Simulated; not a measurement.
Reactions of C$_{2}$H$_{8}$Si$_{2}$, SMILES `C=C([SiH3])[SiH3]`.

Program: an electronic-structure code. Geometries: PBE0-D4/def2-TZVP. ΔE: electronic, gas phase. CCSD(T)/CBS adds triple-zeta CCSD(T) − MP2 to the extrapolated MP2 energy (def2 sets, frozen cores). This one scheme is used for every species. Functionals use def2-TZVPP. For Mg, Se outer-core shells are correlated without core-valence functions, which leaves a few kJ/mol of doubt a bond. Scalar relativity is left out up to krypton. One conformer a species, not always the lowest.

| reaction | HF/CBS(def2) (kcal/mol) | PBE0-D4 (kcal/mol) | CCSD(T)/CBS(def2) (kcal/mol) |
| --- | --- | --- | --- |
| `C=C([SiH3])[SiH3]` + `FC1NCO1` → `FC1OCN1[SiH3]` + `C=C[SiH3]` | -13.4 | -9.3 | -10.6 |
| `C=C([SiH3])[SiH3]` + `CSBO` → `CSBO[SiH3]` + `C=C[SiH3]` | -25.4 | -17.8 | -20.2 |
| `C=C([SiH3])[SiH3]` + H–F → `C=C(F)[SiH3]` + SiH₄ | 13.8 | 17.8 | 20.5 |
| `C=C([SiH3])[SiH3]` + `N[SiH2][SiH2]Cl` → `[SiH3]N[SiH2][SiH2]Cl` + `C=C[SiH3]` | -13.8 | -10.7 | -11.9 |
| `C=C([SiH3])[SiH3]` + `CC=[Se]` → `[SiH3]CC=[Se]` + `C=C[SiH3]` | 0.5 | 0.1 | 0.5 |
| `C=C([SiH3])[SiH3]` + `[OH][Mg][Cl]` → `[SiH3][O][Mg][Cl]` + `C=C[SiH3]` | -34.2 | -25.4 | -27.9 |

Largest T1 diagnostic: 0.016, for `[SiH3]CC=[Se]`.

Wall-clock times of runs on species here (2 to 13 atoms): PBE0-D4/def2-TZVPP single point (15 runs), 0.15 to 10 s each; PBE0-D4/def2-TZVP vibrational analysis (12 runs), 1.2 s to 5 min each. They ran on 2 to 4 threads of various AMD EPYC, Arm Neoverse and Intel Xeon processors (where recorded). Some hosts were shared with other jobs. The program was a development build.
